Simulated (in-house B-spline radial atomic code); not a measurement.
Ionisation energies along the 73-electron series, configuration 1s2 2s2 2p6 3s2 3p6 3d10 4s2 4p6 4d10 4f14 5s2 5p6 5d3/2(4) 5d5/2(1), as differences of self-consistent energies. Dirac energy differences include first-order Breit, QED and recoil terms. NIST's values go from ground level to ground level; the uncertainty of those that are theory runs from under 0.1 % in few-electron ions to several per cent in heavy many-electron ones. Computed with an all-electron radial atomic-structure program (B-spline basis): Dirac-Hartree-Fock, jj configuration that fills j = l - 1/2 first, finite nuclei.

A number in brackets counts the electrons of a j subshell.

| ion | configuration after | ionisation energy (eV) | IE/(q+1)² (eV) | -ε less Coulomb ΔSCF (eV) | Breit and QED recoil part (eV) | tabulated value (eV) | tabulated kind | computed minus tabulated (eV) |
| --- | --- | --- | --- | --- | --- | --- | --- | --- |
| Pa18+ | [Xe] 4f14 5d3/2(4) | 422.0 | 1.1689 | 0.72195 | -0.092285 | 423 | tabulated theory | -1.0 |
| U19+ | [Xe] 4f14 5d3/2(4) | ? | ? | ? | ? | ? | tabulated theory | ? |
| Np20+ | [Xe] 4f14 5d3/2(4) | 493.9 | 1.1199 | 0.72503 | -0.12748 | 495 | tabulated theory | -1.1 |
| Pu21+ | [Xe] 4f14 5d3/2(4) | 531.6 | 1.0983 | 0.72679 | -0.14703 | 532 | tabulated theory | -0.4 |
| Am22+ | [Xe] 4f14 5d3/2(4) | ? | ? | ? | ? | ? | tabulated theory | ? |
| Cm23+ | [Xe] 4f14 5d3/2(4) | 610.4 | 1.0598 | 0.73055 | -0.1901 | 611 | tabulated theory | -0.6 |
| Bk24+ | [Xe] 4f14 5d3/2(4) | ? | ? | ? | ? | ? | tabulated theory | ? |
| Cf25+ | [Xe] 4f14 5d3/2(4) | 693.9 | 1.0264 | 0.73457 | -0.23874 | 695 | tabulated theory | -1.1 |
| Es26+ | [Xe] 4f14 5d3/2(4) | 737.3 | 1.0114 | 0.73664 | -0.26522 | 738 | tabulated theory | -0.7 |
| Fm27+ | [Xe] 4f14 5d3/2(4) | 781.9 | 0.99728 | 0.73874 | -0.29318 | 782 | tabulated theory | -0.1 |
| Md28+ | [Xe] 4f14 5d3/2(4) | 827.6 | 0.98403 | 0.74085 | -0.32266 | 828 | tabulated theory | -0.4 |
| No29+ | [Xe] 4f14 5d3/2(4) | 874.4 | 0.97157 | 0.74296 | -0.35368 | 875 | tabulated theory | -0.6 |

Q: Fill in the row of U19+.

A: ionisation energy (eV): 457.3; IE/(q+1)² (eV): 1.1434; -ε less Coulomb ΔSCF (eV): 0.72342; Breit and QED recoil part (eV): -0.10926; tabulated value (eV): 458; computed minus tabulated (eV): -0.7.

Q: Fill in the row of Am22+.

A: ionisation energy (eV): 570.4; IE/(q+1)² (eV): 1.0783; -ε less Coulomb ΔSCF (eV): 0.72863; Breit and QED recoil part (eV): -0.1679; tabulated value (eV): 571; computed minus tabulated (eV): -0.6.

Q: Fill in the row of Bk24+.

A: ionisation energy (eV): 651.6; IE/(q+1)² (eV): 1.0425; -ε less Coulomb ΔSCF (eV): 0.73254; Breit and QED recoil part (eV): -0.21371; tabulated value (eV): 652; computed minus tabulated (eV): -0.4.

Timing: 24 timed runs behind this took 0.69 to 1.6 s of wall time each (median 1.1 s), on one thread (processor not recorded).
